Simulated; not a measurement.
C$_{2}$H$_{8}$BGaOSi (`B/C=C\O[SiH2][GaH2]`). Charge 0, multiplicity 1.

```xyz
14

B    -1.169   -2.851    0.109
C    -0.922   -1.717   -0.872
C    -0.395   -0.521   -0.546
O    -0.002   -0.186    0.681
Si    0.461    1.332    1.217
Ga    1.547    2.695   -0.467
H    -1.640   -3.884   -0.273
H    -0.902   -2.729    1.269
H    -1.166   -1.814   -1.926
H    -0.245    0.256   -1.301
H    -0.749    2.026    1.743
H     1.362    1.059    2.365
H     2.149    4.077   -0.026
H     1.671    2.259   -1.972
```

Question: What are the harmonic wavenumbers in cm⁻¹ at PBE0-D4/def2-TZVP (finite differences of forces, unscaled)? (An estimate is asked.)

Answer: the program gave: 26, 56, 84, 113, 156, 265, 272, 310, 330, 350, 420, 548, 586, 736, 739, 787, 839, 847, 907, 933, 1005, 1016, 1034, 1159, 1241, 1324, 1461, 1642, 1958, 1967, 2191, 2229, 2578, 2655, 3087, 3172.

Question: Is this a minimum?

Answer: Yes, all 36 modes are real.

Question: Give the ideal-gas thermochemistry at 298.15 K and 1 bar (rigid rotor, harmonic oscillator; point group C1, symmetry number 1).

Answer: Zero-point energy 233.4 kJ/mol; H(298) − E = 262.3 kJ/mol; entropy 424.3 J/(mol·K), of which translation 171.9, rotation 123.0, vibration 129.5; G(298) − E = 135.8 kJ/mol. Modes under 100 cm⁻¹ are hindered rotations or soft bends, so the harmonic entropy is rough.

Wall times of runs on this molecule (14 atoms): PBE0-D4/def2-TZVP vibrational analysis, 2.1 min; PBE0-D4/def2-TZVP relaxation, 2.4 min. They ran on one NVIDIA H100 GPU, with 2 threads of AMD EPYC 7R13. The hosts and some GPUs were shared with other jobs. The program was a development build.
